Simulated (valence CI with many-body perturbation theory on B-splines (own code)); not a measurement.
**E1 transitions of Hs75+**

Level of theory: valence CI with perturbative core correlation (CI+MBPT): five valence electrons over a frozen Dirac-Fock core [Ar] 3d10, a basis of 11 s, 11 p, 10 d, 8 f, 5 g, 2 h functions for each j, with the one-electron correlation potential Σ1, the two-electron term Σ2, the three-electron term Σ3, Breit, model QED; selected CI, second order for the rest, scaled by the run's own slope (own B-spline code, finite nucleus).

The last digits are not significant, and no measured levels were compared; by estimate large intervals hold to a few tenths of a per cent, small ones and those within an open d or f shell to about a per cent. Among the levels kept, up to 2200 cm⁻¹ of a level comes from second order outside the variational space, and about a tenth of that is noise between levels of different J, which matters for small intervals.

Lines 151 to 200 of 578 in falling wavelength, among levels below 2049.9 eV, chosen from the strongest by gf and those to the six lowest levels. Wavelengths and rates use the calculated energies. Electric multipoles are in the length gauge with retardation, E1 and E2 with the static RPA response of the core. Weak lines are less certain than strong ones. Lines between different terms over intervals too small for the method are left out, as are lines whose strength nearly cancels. Where a level lies close to another of its J and parity, the split of strength between their lines is uncertain. The highest levels of a list are the least certain.

Levels are named by their leading jj configuration (3d3/2^4 stands for four electrons in 3d with j = 3/2), which in mixed levels can hold well under half, so a name can repeat and another be missing. Letters in brackets count levels of one name in rising energy.

```csv
λ vac (nm),Upper,Lower,A (s⁻¹),log gf,Branch %
3.502,(4s^2 4p1/2 4d5/2 4f7/2) J=7/2 [b],(4s^2 4p1/2 4d5/2^2) J=5/2,9.05e+11,0.12,33.0
3.501,(4s^2 4p1/2 4d5/2 4f7/2) J=5/2 [b],(4s^2 4p1/2 4d5/2^2) J=5/2,1.89e+11,-0.68,6.3
3.499,(4s 4p1/2^2 4d3/2 4f7/2) J=7/2 [a],(4s 4p1/2^2 4d3/2 4d5/2) J=5/2 [a],4.42e+11,-0.19,35.7
3.498,(4s^2 4p1/2 4d3/2 4f7/2) J=9/2 [a],(4s^2 4p1/2 4d3/2 4d5/2) J=7/2 [a],4.64e+11,-0.07,51.1
3.494,(4s 4p1/2^2 4d3/2 4f7/2) J=5/2 [a],(4s 4p1/2^2 4d3/2 4d5/2) J=3/2 [a],4.75e+11,-0.28,49.5
3.488,(4s 4p1/2^2 4d3/2 4f7/2) J=9/2 [b],(4s 4p1/2^2 4d3/2 4d5/2) J=7/2 [b],4.46e+11,-0.09,59.5
3.485,(4s^2 4p1/2 4d5/2 4f7/2) J=5/2 [b],(4s^2 4p1/2 4d5/2^2) J=3/2,9.78e+11,0.03,32.5
3.482,(4s^2 4p3/2^2 4d3/2) J=7/2,(4s^2 4p1/2 4d3/2 4d5/2) J=7/2 [a],8.85e+10,-0.89,0.6
3.480,(4s^2 4p1/2 4d3/2 4f7/2) J=7/2 [a],(4s^2 4p1/2 4d3/2 4d5/2) J=7/2 [a],1.08e+11,-0.80,1.1
3.479,(4s^2 4p1/2 4d3/2 4f7/2) J=3/2,(4s^2 4p1/2 4d3/2 4d5/2) J=3/2 [a],2.75e+11,-0.70,28.3
3.475,(4s^2 4p1/2 4d3/2 4f7/2) J=5/2 [b],(4s^2 4p1/2 4p3/2 4f5/2) J=3/2 [b],1.25e+11,-0.87,0.3
3.474,(4s^2 4p1/2 4p3/2 4f7/2) J=5/2 [a],(4s^2 4p1/2 4p3/2 4d5/2) J=3/2 [a],6.52e+11,-0.15,80.5
3.473,(4s 4p1/2^2 4d3/2 4f7/2) J=9/2 [a],(4s 4p1/2^2 4d3/2 4d5/2) J=7/2 [a],4.52e+11,-0.09,62.4
3.473,(4s 4p1/2^2 4d3/2 4f7/2) J=3/2,(4s 4p1/2^2 4d3/2 4d5/2) J=3/2 [b],1.66e+11,-0.92,15.6
3.470,(4s^2 4p1/2 4d5/2 4f7/2) J=9/2 [b],(4s^2 4p1/2 4d5/2^2) J=9/2,9.06e+10,-0.79,2.7
3.469,(4s^2 4p1/2 4d5/2 4f7/2) J=7/2 [b],(4s^2 4p1/2 4d5/2^2) J=9/2,8.98e+10,-0.89,3.3
3.468,(4s^2 4p1/2 4p3/2 4f7/2) J=7/2 [b],(4s^2 4p1/2 4p3/2 4d5/2) J=5/2 [a],2.21e+11,-0.50,24.2
3.467,(4s^2 4p1/2 4d5/2 4f7/2) J=11/2 [b],(4s^2 4p1/2 4d5/2^2) J=9/2,1.48e+12,0.51,53.7
3.465,(4s^2 4p1/2 4d3/2 4f7/2) J=5/2 [a],(4s^2 4p1/2 4d3/2 4d5/2) J=5/2 [a],2.41e+11,-0.59,5.6
3.461,(4s^2 4p1/2 4d3/2 4f7/2) J=7/2 [b],(4s^2 4p1/2 4p3/2 4f5/2) J=5/2 [b],3.10e+11,-0.35,0.8
3.460,(4s 4p1/2^2 4p3/2 4f7/2) J=9/2 [b],(4s 4p1/2^2 4p3/2 4d5/2) J=7/2 [b],5.39e+11,-0.01,4.3
3.460,(4s^2 4p1/2 4d3/2 4f7/2) J=11/2,(4s^2 4p1/2 4d3/2 4d5/2) J=9/2,4.68e+11,0.00,81.4
3.454,(4s 4p1/2^2 4p3/2 4f7/2) J=3/2,(4s 4p1/2^2 4p3/2 4d5/2) J=3/2 [a],2.75e+11,-0.71,29.8
3.444,(4s^2 4p1/2 4d5/2 4f7/2) J=9/2 [b],(4s^2 4p1/2 4d5/2^2) J=7/2,1.80e+12,0.51,54.3
3.444,(4s 4p1/2^2 4p3/2 4f7/2) J=5/2 [a],(4s 4p1/2^2 4p3/2 4d5/2) J=5/2 [a],2.05e+11,-0.66,13.6
3.427,(4s 4p1/2^2 4d3/2 4f7/2) J=11/2,(4s 4p1/2^2 4d3/2 4d5/2) J=9/2,4.08e+11,-0.06,61.9
3.415,(4s^2 4p1/2 4p3/2 4f7/2) J=11/2,(4s^2 4p1/2 4p3/2 4d5/2) J=9/2,7.38e+11,0.19,99.9
3.413,(4s^2 4p1/2 4d3/2 4f7/2) J=9/2 [b],(4s^2 4p1/2 4p3/2 4f5/2) J=7/2 [b],4.20e+11,-0.13,1.2
3.399,(4s^2 4p1/2 4p3/2 4f7/2) J=9/2 [b],(4s^2 4p1/2 4p3/2 4d5/2) J=9/2,2.01e+11,-0.46,28.2
3.395,(4s 4p1/2^2 4p3/2 4f7/2) J=11/2,(4s 4p1/2^2 4p3/2 4d5/2) J=9/2,6.77e+11,0.15,87.3
3.391,(4s^2 4p1/2 4d5/2 4f7/2) J=3/2 [b],(4s^2 4p1/2 4d5/2^2) J=5/2,2.34e+11,-0.79,8.2
3.388,(4s^2 4p1/2 4p3/2 4f7/2) J=9/2 [a],(4s^2 4p1/2 4p3/2 4d5/2) J=7/2 [a],8.45e+11,0.16,95.2
3.370,(4s^2 4p1/2 4p3/2 4f7/2) J=5/2 [b],(4s^2 4p1/2 4p3/2 4d5/2) J=5/2 [a],2.71e+11,-0.56,22.6
3.365,(4s^2 4p1/2 4p3/2 4f7/2) J=7/2 [a],(4s^2 4p1/2 4p3/2 4d5/2) J=7/2 [a],1.07e+11,-0.84,4.0
3.360,(4s 4p1/2^2 4p3/2 4f7/2) J=9/2 [b],(4s 4p1/2^2 4p3/2 4d5/2) J=7/2 [a],1.74e+11,-0.53,1.4
3.346,(4s 4p1/2^2 4p3/2 4f7/2) J=9/2 [a],(4s 4p1/2^2 4p3/2 4d5/2) J=9/2,1.88e+11,-0.50,18.8
3.322,(4s^2 4p1/2 4p3/2 4f7/2) J=3/2,(4s^2 4p1/2 4p3/2 4d5/2) J=3/2 [a],2.41e+11,-0.80,27.1
3.029,(4s^2 4p1/2 4d5/2 4f5/2) J=9/2 [b],(4s^2 4p1/2 4p3/2 4f7/2) J=7/2 [a],1.68e+11,-0.64,5.5
3.006,(4s^2 4p1/2 4p3/2 4d5/2) J=7/2 [a],(4s^2 4p1/2 4p3/2^2) J=5/2,3.57e+09,-2.41,59.7
2.980,(4s 4p1/2^2 4d5/2^2) J=5/2,(4s 4p1/2^2 4p3/2 4d5/2) J=3/2 [b],6.74e+11,-0.27,18.5
2.976,(4s 4p1/2^2 4d3/2 4d5/2) J=7/2 [b],(4s 4p1/2^2 4p3/2 4d3/2) J=5/2 [b],3.39e+11,-0.44,13.7
2.968,(4s^2 4p3/2^2 4d5/2) J=9/2,(4s^2 4p1/2 4d3/2 4d5/2) J=7/2 [b],6.29e+11,-0.08,66.0
2.965,(4s 4p1/2^2 4p3/2 4d5/2) J=3/2 [a],(4s 4p1/2^2 4p3/2^2) J=3/2,6.96e+11,-0.44,19.9
2.960,(4s^2 4p1/2 4d5/2 4f5/2) J=9/2 [a],(4s^2 4p1/2 4p3/2 4f5/2) J=9/2,1.23e+11,-0.79,3.9
2.950,(4s^2 4p1/2 4d5/2 4f7/2) J=11/2 [a],(4s^2 4p1/2 4p3/2 4f7/2) J=9/2 [b],1.44e+11,-0.65,7.6
2.947,(4s 4p1/2^2 4d3/2 4d5/2) J=5/2 [b],(4s 4p1/2^2 4p3/2 4d3/2) J=5/2 [b],3.84e+11,-0.52,16.0
2.946,(4s 4p1/2^2 4d5/2^2) J=9/2,(4s 4p1/2^2 4p3/2 4d5/2) J=7/2 [b],9.02e+11,0.07,24.3
2.937,(4s^2 4p1/2 4d3/2 4f5/2) J=3/2 [a],(4s^2 4p1/2 4d3/2^2) J=3/2,3.64e+11,-0.73,8.9
2.931,(4s 4p1/2^2 4d5/2^2) J=7/2,(4s 4p1/2^2 4p3/2 4d5/2) J=5/2 [b],2.66e+12,0.44,64.5
2.930,(4s^2 4p1/2 4d5/2^2) J=3/2,(4s^2 4p1/2 4p3/2 4d5/2) J=1/2,1.06e+12,-0.26,25.7
```

How does gf follow from A for the line at 3.485 nm?

gf = 1.4992 × (2J+1)_upper × A / σ², with σ = 2869728 cm⁻¹ and 2J+1 = 6: gf = 1.07.

Run time: the calculation behind this took 9.1 min on one thread of Arm Neoverse N1. The host was shared with other jobs.
